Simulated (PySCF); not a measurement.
PySCF job for 1,2-difluorocyclopenta-1,3-diene (C5H4F2), SMILES C1CC(=C(C=1)F)F, PBE/def2-TZVP. The structure is a stationary point at B3LYP-D3(BJ)/def2-SVP. The values are those of a single conformer.

```python
import numpy as np
from pyscf import gto, scf, dft, lo
from pyscf.data import radii
from pyscf.prop.polarizability import rks as pol

mol = gto.M(
    atom='''
    F     1.44294028   -1.48350711    0.00000000
    C     0.67596039   -0.39593599    0.00000000
    C    -0.67287489   -0.34607267   -0.00000000
    F    -1.52757095   -1.36593224   -0.00000000
    C    -1.11899871    1.08250793   -0.00000000
    C     0.18516835    1.84163797    0.00000000
    C     1.21436303    0.96618265    0.00000000
    H    -1.73671331    1.31772368    0.88621950
    H    -1.73671331    1.31772368   -0.88621950
    H     0.25191102    2.92895976    0.00000000
    H     2.28148259    1.19062762    0.00000000
    ''',
    basis='def2-TZVP',
    charge=0,
    spin=0,
    symmetry=True,
    max_memory=1600,
    verbose=4,
)
mf = dft.RKS(mol, xc='pbe').density_fit(auxbasis='def2-universal-jkfit')
mf.grids.level = 3
mf.conv_tol = 1e-10
mf.max_cycle = 100
mf.kernel()
mf.analyze()

# [left out here: the lines that compute and print the populations, bond orders and multipoles]
```

It prints:

```
PySCF version 2.14.0

[INPUT] verbose = 4
[INPUT] num. atoms = 11
[INPUT] num. electrons = 52
[INPUT] charge = 0
[INPUT] spin (= nelec alpha-beta = 2S) = 0
[INPUT] symmetry True subgroup None
[INPUT] Mole.unit = angstrom
[INPUT] Symbol           X                Y                Z      unit          X                Y                Z       unit  Magmom
[INPUT]  1 F      1.442940280000  -1.483507110000   0.000000000000 AA    2.726761943303  -2.803422141745   0.000000000000 Bohr   0.0
[INPUT]  2 C      0.675960390000  -0.395935990000   0.000000000000 AA    1.277380008154  -0.748210583959   0.000000000000 Bohr   0.0
[INPUT]  3 C     -0.672874890000  -0.346072670000   0.000000000000 AA   -1.271549258197  -0.653982565497   0.000000000000 Bohr   0.0
[INPUT]  4 F     -1.527570950000  -1.365932240000   0.000000000000 AA   -2.886690731342  -2.581237838314   0.000000000000 Bohr   0.0
[INPUT]  5 C     -1.118998710000   1.082507930000   0.000000000000 AA   -2.114601095642   2.045643515370   0.000000000000 Bohr   0.0
[INPUT]  6 C      0.185168350000   1.841637970000   0.000000000000 AA    0.349917468438   3.480191383900   0.000000000000 Bohr   0.0
[INPUT]  7 C      1.214363030000   0.966182650000   0.000000000000 AA    2.294813542497   1.825820594807   0.000000000000 Bohr   0.0
[INPUT]  8 H     -1.736713310000   1.317723680000   0.886219500000 AA   -3.281912512787   2.490136863054   1.674712141249 Bohr   0.0
[INPUT]  9 H     -1.736713310000   1.317723680000  -0.886219500000 AA   -3.281912512787   2.490136863054  -1.674712141249 Bohr   0.0
[INPUT] 10 H      0.251911020000   2.928959760000   0.000000000000 AA    0.476042835560   5.534931776272   0.000000000000 Bohr   0.0
[INPUT] 11 H      2.281482590000   1.190627620000   0.000000000000 AA    4.311377253063   2.249960118143   0.000000000000 Bohr   0.0

nuclear repulsion = 286.084725747777
point group symmetry = Cs
symmetry origin: [-7.26817854e-10 -2.54386197e-09  0.00000000e+00]
[...]
MO #236 (A' #158), energy= 22.1737466732869 occ= 0
MO #237 (A' #159), energy= 22.2999162221438 occ= 0
MO #238 (A' #160), energy= 22.4511202475868 occ= 0
MO #239 (A' #161), energy= 22.9024144157469 occ= 0
MO #240 (A' #162), energy= 56.7318816594738 occ= 0
MO #241 (A' #163), energy= 56.9346946607365 occ= 0
 ** Mulliken pop on meta-lowdin orthogonal AOs  **
 ** Mulliken pop  **
pop of  0 F 1s            1.99995
pop of  0 F 2s            1.82207
pop of  0 F 3s            0.00444
pop of  0 F 4s            0.00060
pop of  0 F 5s            0.00001
pop of  0 F 2px           1.80891
pop of  0 F 2py           1.67145
pop of  0 F 2pz           1.90825
pop of  0 F 3px           0.00338
pop of  0 F 3py           0.00235
pop of  0 F 3pz           0.00190
pop of  0 F 4px           0.00011
pop of  0 F 4py           0.00009
pop of  0 F 4pz           0.00014
pop of  0 F 3dxy          0.00300
pop of  0 F 3dyz          0.00098
pop of  0 F 3dz^2         0.00111
pop of  0 F 3dxz          0.00050
pop of  0 F 3dx2-y2       0.00148
pop of  0 F 4dxy          0.00034
pop of  0 F 4dyz          0.00007
pop of  0 F 4dz^2         0.00014
pop of  0 F 4dxz          0.00004
pop of  0 F 4dx2-y2       0.00015
pop of  0 F 4f-3          0.00006
pop of  0 F 4f-2          0.00004
pop of  0 F 4f-1          0.00006
pop of  0 F 4f+0          0.00003
pop of  0 F 4f+1          0.00003
pop of  0 F 4f+2          0.00001
pop of  0 F 4f+3          0.00013
pop of  1 C 1s            1.99986
pop of  1 C 2s            0.92035
pop of  1 C 3s            0.00667
pop of  1 C 4s            0.00067
pop of  1 C 5s            0.00015
pop of  1 C 2px           0.94185
pop of  1 C 2py           0.80606
pop of  1 C 2pz           1.07796
pop of  1 C 3px           0.00894
pop of  1 C 3py           0.00986
pop of  1 C 3pz           0.00145
pop of  1 C 4px           0.00117
pop of  1 C 4py           0.00044
pop of  1 C 4pz           0.00014
pop of  1 C 3dxy          0.00086
pop of  1 C 3dyz          0.00301
pop of  1 C 3dz^2         0.00188
pop of  1 C 3dxz          0.00249
pop of  1 C 3dx2-y2       0.00328
pop of  1 C 4dxy          0.00102
pop of  1 C 4dyz          0.00011
pop of  1 C 4dz^2         0.00026
pop of  1 C 4dxz          0.00008
pop of  1 C 4dx2-y2       0.00042
pop of  1 C 4f-3          0.00035
pop of  1 C 4f-2          0.00014
pop of  1 C 4f-1          0.00064
pop of  1 C 4f+0          0.00062
pop of  1 C 4f+1          0.00065
pop of  1 C 4f+2          0.00002
pop of  1 C 4f+3          0.00083
pop of  2 C 1s            1.99986
pop of  2 C 2s            0.92212
pop of  2 C 3s            0.00651
pop of  2 C 4s            0.00066
pop of  2 C 5s            0.00015
pop of  2 C 2px           0.91547
pop of  2 C 2py           0.82429
pop of  2 C 2pz           1.08403
pop of  2 C 3px           0.00868
pop of  2 C 3py           0.00924
pop of  2 C 3pz           0.00271
pop of  2 C 4px           0.00122
pop of  2 C 4py           0.00035
pop of  2 C 4pz           0.00011
pop of  2 C 3dxy          0.00066
pop of  2 C 3dyz          0.00182
pop of  2 C 3dz^2         0.00172
pop of  2 C 3dxz          0.00276
pop of  2 C 3dx2-y2       0.00342
pop of  2 C 4dxy          0.00100
pop of  2 C 4dyz          0.00025
pop of  2 C 4dz^2         0.00023
pop of  2 C 4dxz          0.00008
pop of  2 C 4dx2-y2       0.00034
pop of  2 C 4f-3          0.00039
pop of  2 C 4f-2          0.00022
pop of  2 C 4f-1          0.00058
pop of  2 C 4f+0          0.00055
pop of  2 C 4f+1          0.00067
pop of  2 C 4f+2          0.00005
pop of  2 C 4f+3          0.00074
pop of  3 F 1s            1.99995
pop of  3 F 2s            1.82217
pop of  3 F 3s            0.00441
pop of  3 F 4s            0.00059
pop of  3 F 5s            0.00001
pop of  3 F 2px           1.77532
pop of  3 F 2py           1.70415
pop of  3 F 2pz           1.90415
pop of  3 F 3px           0.00314
pop of  3 F 3py           0.00250
pop of  3 F 3pz           0.00177
pop of  3 F 4px           0.00011
pop of  3 F 4py           0.00008
pop of  3 F 4pz           0.00015
pop of  3 F 3dxy          0.00315
pop of  3 F 3dyz          0.00088
pop of  3 F 3dz^2         0.00111
pop of  3 F 3dxz          0.00060
pop of  3 F 3dx2-y2       0.00132
pop of  3 F 4dxy          0.00036
pop of  3 F 4dyz          0.00007
pop of  3 F 4dz^2         0.00014
pop of  3 F 4dxz          0.00004
pop of  3 F 4dx2-y2       0.00012
pop of  3 F 4f-3          0.00008
pop of  3 F 4f-2          0.00004
pop of  3 F 4f-1          0.00005
pop of  3 F 4f+0          0.00003
pop of  3 F 4f+1          0.00004
pop of  3 F 4f+2          0.00000
pop of  3 F 4f+3          0.00012
pop of  4 C 1s            1.99985
pop of  4 C 2s            1.00693
pop of  4 C 3s            0.00274
pop of  4 C 4s            0.00083
pop of  4 C 5s            0.00004
pop of  4 C 2px           1.06682
pop of  4 C 2py           1.01230
pop of  4 C 2pz           1.12060
pop of  4 C 3px           0.00387
pop of  4 C 3py           0.00354
pop of  4 C 3pz           0.00232
pop of  4 C 4px           0.00046
pop of  4 C 4py           0.00072
pop of  4 C 4pz           0.00048
pop of  4 C 3dxy          0.00085
pop of  4 C 3dyz          0.00156
pop of  4 C 3dz^2         0.00141
pop of  4 C 3dxz          0.00130
pop of  4 C 3dx2-y2       0.00085
pop of  4 C 4dxy          0.00035
pop of  4 C 4dyz          0.00005
pop of  4 C 4dz^2         0.00021
pop of  4 C 4dxz          0.00017
pop of  4 C 4dx2-y2       0.00029
pop of  4 C 4f-3          0.00043
pop of  4 C 4f-2          0.00012
pop of  4 C 4f-1          0.00018
pop of  4 C 4f+0          0.00004
pop of  4 C 4f+1          0.00109
pop of  4 C 4f+2          0.00010
pop of  4 C 4f+3          0.00017
pop of  5 C 1s            1.99985
pop of  5 C 2s            0.99511
pop of  5 C 3s            0.00332
pop of  5 C 4s            0.00026
pop of  5 C 5s            0.00004
pop of  5 C 2px           0.99541
pop of  5 C 2py           1.08341
pop of  5 C 2pz           1.03707
pop of  5 C 3px           0.00452
pop of  5 C 3py           0.00360
pop of  5 C 3pz           0.00561
pop of  5 C 4px           0.00064
pop of  5 C 4py           0.00058
pop of  5 C 4pz           0.00045
pop of  5 C 3dxy          0.00156
pop of  5 C 3dyz          0.00096
pop of  5 C 3dz^2         0.00192
pop of  5 C 3dxz          0.00039
pop of  5 C 3dx2-y2       0.00047
pop of  5 C 4dxy          0.00015
pop of  5 C 4dyz          0.00033
pop of  5 C 4dz^2         0.00013
pop of  5 C 4dxz          0.00010
pop of  5 C 4dx2-y2       0.00063
pop of  5 C 4f-3          0.00080
pop of  5 C 4f-2          0.00003
pop of  5 C 4f-1          0.00073
pop of  5 C 4f+0          0.00026
pop of  5 C 4f+1          0.00028
pop of  5 C 4f+2          0.00009
pop of  5 C 4f+3          0.00007
pop of  6 C 1s            1.99985
pop of  6 C 2s            0.99711
pop of  6 C 3s            0.00379
pop of  6 C 4s            0.00050
pop of  6 C 5s            0.00007
pop of  6 C 2px           1.09950
pop of  6 C 2py           1.00623
pop of  6 C 2pz           1.01925
pop of  6 C 3px           0.00419
pop of  6 C 3py           0.00581
pop of  6 C 3pz           0.00201
pop of  6 C 4px           0.00069
pop of  6 C 4py           0.00092
pop of  6 C 4pz           0.00033
pop of  6 C 3dxy          0.00159
pop of  6 C 3dyz          0.00102
pop of  6 C 3dz^2         0.00212
pop of  6 C 3dxz          0.00085
pop of  6 C 3dx2-y2       0.00088
pop of  6 C 4dxy          0.00033
pop of  6 C 4dyz          0.00003
pop of  6 C 4dz^2         0.00018
pop of  6 C 4dxz          0.00015
pop of  6 C 4dx2-y2       0.00059
pop of  6 C 4f-3          0.00041
pop of  6 C 4f-2          0.00003
pop of  6 C 4f-1          0.00034
pop of  6 C 4f+0          0.00034
pop of  6 C 4f+1          0.00078
pop of  6 C 4f+2          0.00004
pop of  6 C 4f+3          0.00060
pop of  7 H 1s            0.84354
pop of  7 H 2s            0.00457
pop of  7 H 3s            0.00271
pop of  7 H 2px           0.00026
pop of  7 H 2py           0.00028
pop of  7 H 2pz           0.00042
pop of  8 H 1s            0.84354
pop of  8 H 2s            0.00457
pop of  8 H 3s            0.00271
pop of  8 H 2px           0.00026
pop of  8 H 2py           0.00028
pop of  8 H 2pz           0.00042
pop of  9 H 1s            0.86134
pop of  9 H 2s            0.00479
pop of  9 H 3s            0.00283
pop of  9 H 2px           0.00006
pop of  9 H 2py           0.00069
pop of  9 H 2pz           0.00037
pop of  10 H 1s           0.85560
pop of  10 H 2s           0.00535
pop of  10 H 3s           0.00296
pop of  10 H 2px          0.00066
pop of  10 H 2py          0.00010
pop of  10 H 2pz          0.00018
 [note: PySCF takes these on meta-Lowdin orbitals]
 ** Mulliken atomic charges  **
charge of    0F =     -0.23181
charge of    1C =      0.20777
charge of    2C =      0.20914
charge of    3F =     -0.22663
charge of    4C =     -0.23067
charge of    5C =     -0.13879
charge of    6C =     -0.15052
charge of    7H =      0.14822
charge of    8H =      0.14822
charge of    9H =      0.12992
charge of   10H =      0.13515
Dipole moment(X, Y, Z, Debye): -0.42049,  2.24593,  0.00000
Mulliken charges [-0.1584  0.1708  0.0886 -0.1493 -0.094  -0.2179 -0.1401  0.1241  0.1241
  0.1239  0.1281] spin [0. 0. 0. 0. 0. 0. 0. 0. 0. 0. 0.]
lowdin charges [ 0.2228 -0.293  -0.2885  0.2233 -0.2    -0.1496 -0.1263  0.1651  0.1651
  0.1368  0.1442] spin [0. 0. 0. 0. 0. 0. 0. 0. 0. 0. 0.]
meta_lowdin charges [-0.2318  0.2078  0.2091 -0.2266 -0.2307 -0.1388 -0.1505  0.1482  0.1482
  0.1299  0.1352] spin [0. 0. 0. 0. 0. 0. 0. 0. 0. 0. 0.]
IAO charges [-0.2394  0.2147  0.2169 -0.234  -0.2943 -0.1641 -0.1819  0.1787  0.1787
  0.1593  0.1655] spin [0. 0. 0. 0. 0. 0. 0. 0. 0. 0. 0.]
bond order F1-C2: Mayer 1.121, Wiberg (Lowdin) 1.775
bond order F1-C3: Mayer 0.015, Wiberg (Lowdin) 0.154
bond order C2-C3: Mayer 1.643, Wiberg (Lowdin) 1.716
bond order C2-F4: Mayer -0.003, Wiberg (Lowdin) 0.151
bond order C3-F4: Mayer 1.149, Wiberg (Lowdin) 1.776
bond order C2-C5: Mayer -0.033, Wiberg (Lowdin) 0.251
bond order C3-C5: Mayer 1.080, Wiberg (Lowdin) 1.180
bond order C2-C6: Mayer 0.055, Wiberg (Lowdin) 0.274
bond order C3-C6: Mayer 0.106, Wiberg (Lowdin) 0.252
bond order C5-C6: Mayer 1.002, Wiberg (Lowdin) 1.196
bond order C2-C7: Mayer 1.078, Wiberg (Lowdin) 1.237
bond order C3-C7: Mayer -0.013, Wiberg (Lowdin) 0.259
bond order C5-C7: Mayer 0.029, Wiberg (Lowdin) 0.253
bond order C6-C7: Mayer 1.750, Wiberg (Lowdin) 1.901
bond order C5-H8: Mayer 0.892, Wiberg (Lowdin) 0.813
bond order C5-H9: Mayer 0.892, Wiberg (Lowdin) 0.813
bond order C6-H10: Mayer 0.941, Wiberg (Lowdin) 0.852
bond order C7-H10: Mayer 0.013, Wiberg (Lowdin) 0.101
bond order C7-H11: Mayer 0.946, Wiberg (Lowdin) 0.842
dipole / D [-0.4205  2.2459 -0.    ] traceless quadrupole (Buckingham) / D A [[ 1.9523 -1.187   0.    ]
 [-1.187  -0.4596 -0.    ]
 [ 0.     -0.     -1.4927]]
ESP charges [-0.1625  0.261   0.147  -0.1539 -0.2514 -0.2078 -0.3171  0.156   0.156
  0.1667  0.206 ]
Isotropic polarizability 56.6930380614
Polarizability anisotropy 28.3681116169
```

The calculation finished and met its thresholds.

Cost: about 2.7 core-minutes (a rough figure).
